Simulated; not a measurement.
Reactions of C$_{2}$H$_{7}$ClO$_{2}$Si (`CO[Si](C)(O)Cl`).

Calculated with an electronic-structure code (gas phase, PBE0-D4/def2-TZVP geometries, no zero-point term in ΔE). CCSD(T)/CBS is the MP2 limit (def2-TZVPP, def2-QZVPP) plus CCSD(T) − MP2 in def2-TZVPP, frozen cores. This one scheme is used for every species. Functionals use def2-TZVPP. B3LYP here is the variant with VWN-RPA as its local correlation; programs differ in this. Elements past krypton have def2 core potentials. For Br, Ge, In, Sn, W outer-core shells are correlated without core-valence functions, which leaves a few kJ/mol of doubt a bond. Scalar relativity is left out up to krypton. Each species was taken in one conformer, which may not be the lowest.

| reaction | CCSD/CBS(def2) (kcal/mol) | B3LYP-D4 (kcal/mol) | CCSD(T)/CBS(def2) (kcal/mol) |
| --- | --- | --- | --- |
| `CO[Si](C)(O)Cl` + `[OH][In]([Br])[Br]` → `C[Si](O)(Cl)Br` + `C[O][In]([OH])[Br]` | 30.7 | 31.0 | 29.5 |
| `CO[Si](C)(O)Cl` + SiH₄ → `C[Si](O)([SiH3])Cl` + CH₃OH | 31.1 | 30.7 | 30.6 |
| `CO[Si](C)(O)Cl` + `[CH3][GeH]([OH])[F]` → `C[Si](C)(O)Cl` + `C[O][GeH]([OH])[F]` | 15.9 | 15.5 | 15.6 |
| `CO[Si](C)(O)Cl` + `NB(N)O` → `COB(N)N` + `CO[SiH](O)Cl` | 25.8 | 24.5 | 26.0 |
| `CO[Si](C)(O)Cl` + `C[O][W](=[NH])(=[NH])[OH]` → `C[O][W](=[NH])(=[NH])[O]C` + `CO[SiH](O)Cl` | 25.2 | 23.5 | 25.2 |
| `CO[Si](C)(O)Cl` + `C[O][SnH]([SH])[Cl]` → `CO[Si](O)(Cl)Cl` + `C[O][SnH]([CH3])[SH]` | 3.8 | 5.1 | 3.6 |
| `CO[Si](C)(O)Cl` + `CCCCCCCBr` → `CO[Si](O)(Cl)Br` + `CCCCCCCC` | -21.0 | -19.7 | -20.5 |
| `CO[Si](C)(O)Cl` + `O[SiH2]CBr` → `CO[Si](C)(O)Br` + `O[SiH2]CCl` | 3.6 | 3.5 | 3.6 |
| `CO[Si](C)(O)Cl` + `CB(N)O` → `C[Si](N)(O)Cl` + `COB(C)O` | 5.1 | 5.3 | 5.0 |
| `CO[Si](C)(O)Cl` + `O=C[SiH](F)[SiH3]` → `CO[Si](C)(O)F` + `O=C[SiH]([SiH3])Cl` | -5.1 | -4.6 | -5.0 |

Largest T1 diagnostic: 0.020, for `C[O][W](=[NH])(=[NH])[OH]`.

Wall times of runs on species here (5 to 26 atoms): PBE0-D4/def2-TZVPP single point (30 runs), 0.45 to 11 s each on 2 to 6 threads, plus one NVIDIA H100 GPU for 9 of the runs; PBE0-D4/def2-TZVP vibrational analysis (17 runs), 9 s to 5.1 min each on 2 to 4 threads, plus one NVIDIA H100 GPU for one of the runs. They ran on various AMD EPYC, Arm Neoverse and Intel Xeon processors (where recorded). Some hosts and some GPUs were shared, and the program was a development build.
